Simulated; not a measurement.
Reactions of `CCC(C)C(C)C`.

Gas-phase electronic energies from the program, PBE0-D4/def2-TZVP geometries. CBS: MP2 limit from def2 TZ/QZ plus the TZ coupled-cluster correction, frozen cores. This one scheme is used for every species. Functionals use def2-TZVPP. Elements past krypton have def2 core potentials. For As, Br, Cd, Ga, Mg outer-core shells are correlated without core-valence functions, which leaves a few kJ/mol of doubt a bond. Scalar relativity is left out up to krypton. One conformer a species, not always the lowest.

```tsv
reaction	B2PLYP (kJ/mol)	ωB97M-V (kJ/mol)	MP2/CBS(def2) (kJ/mol)
`CCC(C)C(C)C` + `NBOCF` → `CNBOCF` + `CCCC(C)C`	32	37	42
`CCC(C)C(C)C` + `CC(C)[O][Cd][OH]` → `CC(C)[O][Cd][O]C(C)C` + `CCCC`	15	21	37
`CCC(C)C(C)C` + `N[AsH2]` → `CC[AsH]N` + `CCC(C)C`	-28	-20	-25
`CCC(C)C(C)C` + H₂S → `CC(C)C(C)S` + `CC`	-1	4	0
`CCC(C)C(C)C` + `[CH3][Ga]([Cl])[Cl]` → `C[CH2][Ga]([Cl])[Cl]` + `CCCC(C)C`	6	11	11
`CCC(C)C(C)C` + `O[Si](O)(O)O` → `CCO[Si](O)(O)O` + `CCC(C)C`	32	38	51
`CCC(C)C(C)C` + `[OH][MgH]` → `CC(C)[O][MgH]` + `CCCC`	17	29	41
`CCC(C)C(C)C` + `NC(N)=S` → `CNC(N)=S` + `CC(C)C(C)C`	17	20	22
`CCC(C)C(C)C` + `CC(C)Br` → `CC(C)(C)Br` + `CC(C)C(C)C`	-13	-14	-19
`CCC(C)C(C)C` + H₂S → `CCC(C)S` + `CCC`	-5	4	3
```

Question: Give the CCSD(T)/CBS values in the same order. (Best estimate.)

Answer: the program gave: 38, 28, -22, 4, 10, 43, 32, 21, -16, 5 kJ/mol.

Largest T1 diagnostic: 0.016, for `CC(C)[O][Cd][OH]`.

Wall times of runs on species here (3 to 23 atoms): PBE0-D4/def2-TZVPP single point (26 runs), 0.25 to 21 s each on 2 to 4 threads, plus one NVIDIA H100 GPU for 9 of the runs; PBE0-D4/def2-TZVP vibrational analysis (15 runs), 2.9 s to 4.3 min each on 2 to 4 threads, plus one NVIDIA H100 GPU for 2 of the runs. They ran on various AMD EPYC, Arm Neoverse and Intel Xeon processors (where recorded). Some hosts and some GPUs were shared with other jobs. The program was a development build.
